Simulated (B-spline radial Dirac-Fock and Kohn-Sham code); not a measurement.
Ionisation of each subshell: Mn⁶⁺

System: manganese as Mn⁶⁺ in the configuration [Ar] 3d1, inside a Watson sphere of charge -6 and radius 2.4 Å (a model of the Madelung potential; inside it an electron's potential energy is raised by 36.0 eV); nuclear rms radius 3.7057 fm (A = 55).

These are calculated numbers from a radial B-spline solver; the model is relaxed Dirac-Fock hole states (ΔSCF) with Breit and QED corrections and a finite nucleus. The model has no electron correlation. Energies are counted from the vacuum level.

All terms are in eV, carry their sign (relaxation lowers the binding energy) and add up to the binding energy; ⟨r⟩ is the mean radius of the orbital in the initial state.

| subshell | −ε (Koopmans) | relaxation | Gaunt | retardation | self-energy | vacuum polarisation | binding energy | ⟨r⟩ (bohr) |
| --- | --- | --- | --- | --- | --- | --- | --- | --- |
| 1s | 6679.5 | -32.43 | -7.33 | 0.45 | -3.43 | 0.29 | 6637.1 | 0.061 |
| 2s | 885.1 | -9.90 | -0.45 | 0.01 | -0.33 | 0.03 | 874.5 | 0.277 |
| 2p1/2 | 765.4 | -11.41 | -0.84 | 0.08 | 0.05 | 0.00 | 753.3 | 0.244 |
| 2p3/2 | 754.8 | -11.24 | -0.57 | 0.09 | 0.02 | 0.00 | 743.1 | 0.247 |
| 3s | 174.6 | -1.36 | -0.05 | 0.00 | -0.05 | 0.00 | 173.2 | 0.807 |
| 3p1/2 | 135.4 | -1.37 | -0.10 | 0.01 | 0.01 | 0.00 | 134.0 | 0.830 |
| 3p3/2 | 133.9 | -1.34 | -0.06 | 0.01 | 0.00 | 0.00 | 132.5 | 0.837 |
| 3d | 83.30 | -1.21 | 0.01 | 0.00 | 0.01 | 0.00 | 82.10 | 0.857 |

For the deepest level, K (1s), the Breit terms make up -0.104 % of the binding energy, QED -0.047 % and orbital relaxation -0.489 %.

Spin-orbit splittings: 2p 10.18 eV, 3p 1.49 eV.
